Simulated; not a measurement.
Input:

Input:
```yaml
crystal:
  periodic: [false, false, false]
  atoms:
    - {symbol: Ca, position_ang: [-0.00000000, -0.00000000, -1.07099997]}
    - {symbol: Cl, position_ang: [0.00000000, 0.00000000, 1.25999996]}
basis:
  gaussian:
    orbitals: def2-TZVP
total_charge: 1
magnetization: {spin_polarized: false}
correlation: {method: mp2, electrons: outside_noble_gas}
relax: {f_tol: 0.003, max_steps: 100}
```

### Question
What final total energy does it print?

### Answer
-1136.34214 Eh (MP2/def2-TZVP). The basis has 73 functions.
